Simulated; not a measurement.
The numbers below are computed, except where a source is named.
All-electron atom: neutral dubnium in [Rn] 5f14 6d3 7s2 (the NIST ground configuration).

Code: a radial shooting solver on a logarithmic mesh with Libxc functionals. Model: Dirac Kohn-Sham, OLYP, spin-unpolarised, spherical densities, point nucleus; open shells fill j = l - 1/2 first.

Energy parts (eV):
total: -1083148.29
kinetic: 1467202.31
electron-nucleus: -2927732.81
Hartree: 394546.07
exchange-correlation: -17163.86

Orbitals (lengths in bohr, moments of r in powers of bohr; r(90%) holds 90 % of the orbital's charge):
| orbital | occ. | eigenvalue (eV) | <r^2> | <r> | r(90%) | <1/r> | small-component weight |
|---|---|---|---|---|---|---|---|
| 1s1/2 | 2 | -161798.5 | 0.0001742 | 0.01100 | 0.0208 | 162.0 | 1.76e-01 |
| 2s1/2 | 2 | -31889.56 | 0.002510 | 0.04529 | 0.0727 | 42.32 | 4.28e-02 |
| 2p1/2 | 2 | -30841.14 | 0.001671 | 0.03589 | 0.0621 | 42.03 | 4.29e-02 |
| 2p3/2 | 4 | -23250.00 | 0.002825 | 0.04810 | 0.0783 | 26.61 | 3.38e-02 |
| 3s1/2 | 2 | -8376.979 | 0.01643 | 0.1191 | 0.177 | 15.02 | 1.49e-02 |
| 3p1/2 | 2 | -7908.253 | 0.01456 | 0.1110 | 0.169 | 14.86 | 1.49e-02 |
| 3p3/2 | 4 | -6098.752 | 0.02056 | 0.1328 | 0.199 | 10.75 | 1.22e-02 |
| 3d3/2 | 4 | -5412.481 | 0.01516 | 0.1136 | 0.177 | 10.65 | 1.21e-02 |
| 3d5/2 | 6 | -5080.335 | 0.01670 | 0.1197 | 0.185 | 9.963 | 1.15e-02 |
| 4s1/2 | 2 | -2296.359 | 0.07439 | 0.2563 | 0.367 | 6.411 | 5.69e-03 |
| 4p1/2 | 2 | -2078.915 | 0.07307 | 0.2529 | 0.367 | 6.277 | 5.58e-03 |
| 4p3/2 | 4 | -1576.613 | 0.09800 | 0.2936 | 0.423 | 4.873 | 4.54e-03 |
| 4d3/2 | 4 | -1249.516 | 0.09423 | 0.2860 | 0.423 | 4.705 | 4.32e-03 |
| 4d5/2 | 6 | -1163.484 | 0.1016 | 0.2973 | 0.438 | 4.461 | 4.09e-03 |
| 4f5/2 | 6 | -732.2875 | 0.08945 | 0.2779 | 0.425 | 4.236 | 3.75e-03 |
| 4f7/2 | 8 | -707.6905 | 0.09275 | 0.2832 | 0.432 | 4.145 | 3.65e-03 |
| 5s1/2 | 2 | -549.9556 | 0.2965 | 0.5147 | 0.725 | 2.932 | 2.06e-03 |
| 5p1/2 | 2 | -458.0261 | 0.3132 | 0.5278 | 0.749 | 2.810 | 1.94e-03 |
| 5p3/2 | 4 | -321.9661 | 0.4202 | 0.6116 | 0.868 | 2.265 | 1.53e-03 |
| 5d3/2 | 4 | -191.5057 | 0.4935 | 0.6593 | 0.955 | 2.051 | 1.30e-03 |
| 5d5/2 | 6 | -171.7447 | 0.5353 | 0.6867 | 0.995 | 1.950 | 1.21e-03 |
| 6s1/2 | 2 | -83.1529 | 1.376 | 1.110 | 1.57 | 1.236 | 5.27e-04 |
| 6p1/2 | 2 | -54.1726 | 1.670 | 1.219 | 1.75 | 1.109 | 4.34e-04 |
| 6p3/2 | 4 | -31.3611 | 2.507 | 1.491 | 2.16 | 0.8706 | 2.88e-04 |
| 5f5/2 | 6 | -24.3660 | 0.9398 | 0.8870 | 1.38 | 1.488 | 7.49e-04 |
| 5f7/2 | 8 | -21.0164 | 1.001 | 0.9138 | 1.43 | 1.444 | 7.12e-04 |
| 7s1/2 | 2 | -5.8363 | 11.44 | 3.164 | 4.70 | 0.4009 | 5.92e-05 |
| 6d3/2 | 3 | -2.9830 | 7.437 | 2.459 | 3.96 | 0.5386 | 1.08e-04 |
| 6d5/2 | 0 | -1.8896 | 9.946 | 2.804 | 4.64 | 0.4792 | 8.49e-05 |
| 7p1/2 | 0 | -1.7662 | 25.54 | 4.634 | 7.35 | 0.2768 | 2.60e-05 |
| 7p3/2 | 0 | -0.8612 | 49.04 | 6.459 | 10.0 | 0.1940 | 1.16e-05 |

The highest occupied level is 6d3/2 at -2.983 eV. The density falls to 0.001 e/bohr^3 at r = 4.86 bohr. For comparison, the ionisation energy in NIST's Atomic Spectra Database is 6.8 eV (theoretical). In exact Kohn-Sham theory the highest level is minus the ionisation energy, but local and semilocal functionals leave it too shallow, through self-interaction and a potential that decays too fast; potentials with the right tail come closer.

Beside tabulated values, note that spin-unpolarised runs miss the spin-polarisation part of the exchange energy of open shells.

Run time: the calculation behind this needed 0.32 s (wall time) on one thread (processor not recorded).
